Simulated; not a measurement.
`N[Si](O)(O)S` + CH₄ → `C[Si](O)(O)S` + NH₃  (formal exchange of groups at the Si–N bond)

Calculated with an electronic-structure code (gas phase, PBE0-D4/def2-TZVP geometries, no zero-point term in ΔE). CCSD(T)/CBS is the MP2 limit (def2-TZVPP, def2-QZVPP) plus CCSD(T) − MP2 in def2-TZVPP, frozen cores. This one scheme is used for every species. DFT in def2-TZVPP. Each species was taken in one conformer, which may not be the lowest.

`N[Si](O)(O)S`:

Z-matrix (Å, degrees):
```
Si
O 1 1.639
O 1 1.635 2 115.0
N 1 1.698 2 102.4 3 -121.0
S 1 2.136 2 111.2 3 112.2
H 2 0.958 1 115.7 3 -72.7
H 3 0.959 1 115.6 2 -71.4
H 4 1.006 1 121.2 2 -173.0
H 4 1.006 1 119.6 2 -24.3
H 5 1.344 1 93.1 2 59.5
```

CH₄:

```xyz
5

C     0.000    0.000    0.000
H    -0.272    0.959   -0.441
H    -0.239   -0.802   -0.698
H    -0.558   -0.146    0.925
H     1.068   -0.011    0.214
```

`C[Si](O)(O)S`:

```xyz
11

C     0.410   -1.245   -0.599
Si   -0.126    0.252    0.344
O     0.764    0.552    1.690
O    -1.660   -0.043    0.821
S     0.050    2.045   -0.825
H     0.325   -2.130    0.036
H     1.446   -1.150   -0.929
H    -0.217   -1.397   -1.480
H     1.627    0.953    1.577
H    -2.116    0.659    1.288
H    -0.504    1.506   -1.923
```

NH₃:

Cartesian coordinates in Å:
```
N 0.060 0.170 0.216
H 0.774 0.206 -0.501
H -0.018 -0.796 0.510
H -0.816 0.419 -0.225
```

(1) Is it downhill or uphill in electronic energy at CCSD(T)/CBS, and by how much? (Best estimate.)

(2) What do these levels give: BHLYP-D4, CAM-B3LYP-D4, B2PLYP, BHLYP, CAM-B3LYP, RPA@PBE/def2-TZVPP, HF/def2-SVP, CCSD(T)/def2-SVP, HF/def2-QZVPP, MP2/def2-QZVPP, HF/CBS(def2), MP2/CBS(def2)? (An estimate is asked.)

Largest T1 diagnostic among the species: 0.011.

## Answers

(1) Computed: Uphill: ΔE = +68.2 kJ/mol.

(2) Computed: BHLYP-D4 74.7, CAM-B3LYP-D4 73.4, B2PLYP 71.5, BHLYP 75.3, CAM-B3LYP 73.8, RPA@PBE/def2-TZVPP 66.4, HF/def2-SVP 78.3, CCSD(T)/def2-SVP 70.7, HF/def2-QZVPP 79.0, MP2/def2-QZVPP 70.0, HF/CBS(def2) 79.0, MP2/CBS(def2) 69.9 kJ/mol.

Leaving LDA and LC-ωPBE aside and taking each functional with its dispersion term where it has one, the values, not all of them listed here, spread over 12.0 kJ/mol, from PBE-D4 to BHLYP-D4. LDA lies +4.4 kJ/mol from PBE without D4. In def2-TZVPP, CCSD(T) changes the Hartree–Fock value by −10.5 kJ/mol (the triples alone add −1.3 kJ/mol) and MP2 changes it by −8.8 kJ/mol.

Wall times of runs on species here (4 to 11 atoms): PBE0-D4/def2-TZVPP single point (4 runs), 0.25 to 3.4 s each on 2 to 4 threads; CAM-B3LYP-D4/def2-TZVPP single point (4 runs), 0.35 to 4.1 s each on 2 to 4 threads; CCSD(T)/def2-SVP single point (4 runs), 0.2 to 4.8 s each on 2 to 4 threads; CCSD(T)/def2-QZVPP single point (2 runs), 4.8 to 10 s each on 2 threads; MP2/def2-QZVPP single point (2 runs), 16 to 22 s each on 4 threads; PBE0-D4/def2-TZVP vibrational analysis (4 runs), 1.7 s to 2.6 min each on 2 to 4 threads. They ran on various AMD EPYC, Arm Neoverse and Intel Xeon processors (where recorded). Some hosts were shared, and the program was a development build.
